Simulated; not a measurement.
The fermium ion Fm8+, 92 electrons, occupied as [Xe] 4f14 5d10 5f7 6s1 6p6 (not the ground configuration).

Method: scalar-relativistic Kohn-Sham, LDA (Slater exchange, Perdew-Wang correlation), spin-polarised, spherical densities, finite nucleus; open shells are filled with parallel spins first (spin-orbit coupling, left out, can overturn this in heavy ions); Fermi nuclear charge, rms radius 5.89 fm (estimated from 0.836 A^(1/3) + 0.57 fm); computed with a radial shooting solver on a logarithmic mesh with Libxc functionals.

Energy parts (eV):
part                       energy
total                  -943099.49
kinetic                1151949.17
electron-nucleus      -2415471.47
Hartree                 334815.28
exchange-correlation    -14392.47

Orbitals (lengths in bohr, moments of r in powers of bohr; r(max) is where P^2 peaks):
orbital  occ.  eigenvalue (eV)    r(max)
1s up       1        -142589.9  0.006926
1s down     1        -142589.8  0.006926
2s up       1        -27663.64   0.04228
2s down     1        -27663.48   0.04228
2p up       3        -22275.60   0.03709
2p down     3        -22275.45   0.03709
3s up       1        -7266.299    0.1204
3s down     1        -7264.971    0.1204
3p up       3        -5798.741    0.1254
3p down     3        -5797.349    0.1253
3d up       5        -4682.871    0.1029
3d down     5        -4681.719    0.1029
4s up       1        -2034.607    0.2670
4s down     1        -2033.591    0.2670
4p up       3        -1556.584    0.2896
4p down     3        -1555.618    0.2896
4d up       5        -1131.849    0.2920
4d down     5        -1130.782    0.2920
4f up       7        -702.3644    0.2492
4f down     7        -700.9362    0.2493
5s up       1        -570.6803    0.5425
5s down     1        -566.6236    0.5416
5p up       3        -416.0761    0.6072
5p down     3        -411.1597    0.6059
5d up       5        -268.7987    0.6746
5d down     5        -263.2686    0.6725
6s up       1        -178.7400     1.096
6s down     0        -173.7986     1.100
6p up       3        -134.7378     1.279
6p down     3        -131.0117     1.290
5f up       7        -130.4140    0.7904
5f down     0        -124.7904    0.7878

The highest occupied level is 5f up at -130.41 eV. The configuration is held as typed, so some empty levels lie below it. The electron density at the nucleus is 1.361e+07 e/bohr^3 (large components only). The density falls to 0.001 e/bohr^3 at r = 2.78 bohr.

Time and hardware: the calculation behind this needed 0.64 s on one thread (processor not recorded).
